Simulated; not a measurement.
The cluster Si6C⁻. The state is a doublet with charge -1. Geometry PBE0-D4/def2-SVP, that of the neutral singlet; atoms count from 1.

```xyz
7

Si    2.159    0.559    0.269
Si    0.291   -2.082   -0.792
Si   -2.015    1.356    0.174
Si   -1.323   -0.856    0.271
Si    0.050    0.505   -1.345
Si    0.110    1.170    1.084
C     0.727   -0.651    0.339
```

The highest occupied level of the charge -1 doublet lies above zero (up to 0.12 eV). By energy differences its removal costs 1.26 eV (vertical, to the charge 0 singlet, at PBE0-D4/def2-TZVPD); a positive level beside a positive removal energy at the same level points to self-interaction error. The structure comes from a short search, and lower isomers may exist.

(1) Estimate the Mulliken populations from the PBE0/def2-TZVPD orbitals of the program.

(2) Where does the spin sit?

(3) And the Mayer bond orders between bonded heavy atoms (over 0.3)?

Results:

(1) 
```tsv
atom	charge (e)	spin (α − β)
Si1	-0.33	0.11
Si2	-0.33	0.11
Si3	-0.45	0.51
Si4	-0.06	0.13
Si5	-0.16	-0.05
Si6	-0.06	0.13
C7	0.39	0.05
```
Mulliken values and Mayer orders depend strongly on the basis. With diffuse functions, as here, like atoms can get unlike values, and bond orders can come out too low or too high.

(2) Summed by element: Si 0.95, C 0.05, of 1 unpaired in all. Largest on single atoms: Si3 0.51, Si6 0.13, Si4 0.13.

(3) Si1–Si5 0.46 (2.66 Å); Si1–Si6 0.81 (2.29 Å); Si1–C7 0.74 (1.88 Å); Si2–Si4 0.81 (2.29 Å); Si2–Si5 0.46 (2.66 Å); Si2–C7 0.74 (1.88 Å); Si3–Si4 0.78 (2.32 Å); Si3–Si5 0.50 (2.70 Å); Si3–Si6 0.78 (2.32 Å); Si4–Si5 0.46 (2.52 Å); Si4–Si6 0.45 (2.61 Å); Si4–C7 0.42 (2.06 Å); Si5–Si6 0.46 (2.52 Å); Si5–C7 0.51 (2.15 Å); Si6–C7 0.42 (2.06 Å).
